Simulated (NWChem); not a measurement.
System: AlH₃O₂F₂; SMILES of its parts O.[F][Al]([F])[OH]

Input file for NWChem:

```
start job
memory heap 200 mb stack 900 mb global 1100 mb
geometry units angstroms noautosym nocenter noautoz
  Al     0.022278    -0.257193     0.145806
  F      0.993963     1.073137     0.464290
  F     -1.508069    -0.232263     0.825960
  O      0.718056    -1.777191    -0.133795
  H      1.657376    -1.953958    -0.171270
  O     -0.644253     0.520518    -1.537007
  H     -1.600820     0.627097    -1.416812
  H     -0.266396     1.411855    -1.589900
end
basis spherical
  Al library def2-svp
  F library def2-svp
  O library def2-svp
  H library def2-svp
end
dft
  xc b3lyp
  iterations 150
  mulliken
end
task dft energy
esp
  recalculate
  probe 0.07
  range 0.3
  factor 1.0
  spacing 0.02
end
task esp
```

Geometry: optimised at PBE0/def2-SVP.

Atomic charges in e: unrestrained fits to the electrostatic potential beside Mulliken populations; buried atoms are poorly determined by the fit.

Atoms are numbered as in the input.

**Question.** What results follow from this input? (B3LYP/def2-SVP.) Quantities: ESP Al1; Mulliken Al1; ESP F2; Mulliken F2; ESP F3; Mulliken F3; ESP O4; Mulliken O4; ESP O6; Mulliken O6; relative RMS misfit of the potential (%).

**Answer.** 
```
Item                                      Value
----------------------------------------  -----
ESP Al1                                    1.24
Mulliken Al1                               0.92
ESP F2                                    -0.52
Mulliken F2                               -0.44
ESP F3                                    -0.50
Mulliken F3                               -0.43
ESP O4                                    -0.81
Mulliken O4                               -0.46
ESP O6                                    -0.63
Mulliken O6                               -0.21
relative RMS misfit of the potential (%)     10
```
